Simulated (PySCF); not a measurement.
C₃H₉NOSi₂.
Cartesian coordinates in Å at the GFN2-xTB level; atoms count from 1:
```xyz
16
C3H9NOSi2 angstrom
O     -0.652   -2.165    1.105
Si    -0.337   -0.785    0.289
N      1.381   -0.774    0.220
Si     2.443    0.504   -0.264
C     -1.363   -0.306   -1.228
C     -1.862    0.788   -0.651
C     -1.267    0.842    0.731
H     -1.558   -2.422    1.252
H      1.806   -1.602    0.603
H      3.595   -0.130   -0.910
H      1.697    1.359   -1.182
H      2.891    1.279    0.901
H     -1.561   -0.649   -2.232
H     -2.550    1.516   -1.053
H     -0.654    1.729    0.885
H     -2.017    0.823    1.522
```

Definitions: NICS(0) = −σiso at the ring centroid; NICS(1) = −σiso and NICS(1)zz = −σzz at ±1 Å along the ring normal z. Level: GIAO PBE0/pcSseg-1 (PySCF, non-relativistic, gas phase) on the GFN2-xTB geometry, one conformer.

Ring bond lengths (Å), with Mayer bond orders in brackets: Si2–C5 1.893 (0.86), C5–C6 1.334 (1.80), C6–C7 1.506 (1.00), C7–Si2 1.925 (0.83).

Question: Give the NICS values of each ring in ppm.

Answer: 
```csv
ring,type,NICS(0),"NICS(1), two faces","NICS(1)zz, two faces",rms pucker (Å),"centre to ring atoms, mean (Å)"
Si2–C5–C6–C7,"4-membered ring with Si; formal bonds 1 double, 3 single",-0.5,-3.0 / -2.6,0.5 / 1.2,0.00,1.17
```

Question: What do they say, and how far can they be read as aromaticity?

Answer: 
- Si2–C5–C6–C7: mean NICS(1)zz 0.8 ppm, near zero. Si2, C7 have four or more neighbours; no verdict on aromaticity is drawn.

Question: What is the mean of the two in-plane components of NICS at the first NICS(1) probe listed for ring Si2–C5–C6–C7, 1 Å off the ring?

Answer: The isotropic value is a third of the trace: (3 × -3.0 − (0.5))/2 = -4.8 ppm.

Question: Give the inner angles of the rings and the Hirshfeld charges of the ring atoms.

Answer: 
- Si2–C5–C6–C7: Si2 73.1° (+0.460 e), C5 93.6° (-0.167 e), C6 106.2° (-0.031 e), C7 87.1° (-0.182 e); sum 360.0° against 360° for a flat convex ring.

Question: What are the shieldings of the ring atoms and their hydrogens in the same run (means over atoms taken as equivalent)?

Answer: 
```tsv
atoms	environment	σ isotropic (ppm)	principal values of the symmetric part, first atom (ppm)
Si2	oxygen-bound silicon	367.4	336.3, 361.6, 404.1
C5	alkene CH carbon	36.5	-57.6, 39.0, 128.0
C6	alkene CH carbon	24.6	-109.2, 17.2, 165.9
C7	sp3 carbon bound to silicon	148.5	112.7, 152.6, 180.3
H13	vinylic hydrogen	25.81	24.8, 25.7, 26.9
H14	vinylic hydrogen	24.09	22.3, 24.5, 25.4
H15	methylene hydrogen	29.48	26.4, 28.5, 33.6
H16	methylene hydrogen	29.55	26.5, 27.5, 34.6
```

Hardware: one thread of an Arm Neoverse N1, no GPU, shared host. Cost: 50 s of wall time (with the writing of density and orbital grids), 0.82 GiB resident at most. This is the whole shielding run at PBE0/pcSseg-1, SCF included.
